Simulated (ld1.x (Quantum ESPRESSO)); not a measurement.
## Pseudopotential generation for Np: PAW, LDA (PZ), scalar-relativistic.

neptunium (Np), PAW, made with ld1.x (Quantum ESPRESSO) 7.5 (LDA (PZ), scalar-relativistic). Core [Rn], reference 5f4 6d1 7s0 7p0 (charge +2). Waves: 7s (bound, empty): rcut 2.45, rcutus 3.15 bohr; 7s channel at 0.25 Ry: rcut 2.45, rcutus 3.15 bohr; 7p (bound, empty): rcut 3.35, rcutus 4.15 bohr; 7p channel at 2.25 Ry: rcut 3.35, rcutus 4.15 bohr; 6d (bound): rcut 3.40, rcutus 4.50 bohr; 6d channel at -0.5 Ry: rcut 3.40, rcutus 4.50 bohr; 5f (bound): rcut 1.55, rcutus 2.10 bohr; 5f channel at -0.1 Ry: rcut 1.55, rcutus 2.10 bohr. Local part: all-electron potential smoothed inside 4.05 bohr (lloc = -1). Core correction: Bessel-smoothed model core inside 2.00 bohr. Augmentation charge: GAUSS, radius 1.50 bohr.

Results:

| Property | Result |
| --- | --- |
| Configuration tests | test run stopped at test 1 of 9 (negative rho) |
| Lowest eigenvalue of the overlap operator | -0.03 (d channel); it is negative, so in a basis up to 400 Ry S is not positive definite and the file is unfit for use |

The ghost test of this file was not conclusive. Its overlap operator is not positive definite in a basis up to 400 Ry (lowest eigenvalue d -0.03), so the file is unfit for use: the generalised eigenproblem breaks down once the basis is large enough, and its test numbers describe a broken file.

Generation and tests took about 1.6 s on one core of a shared server CPU.
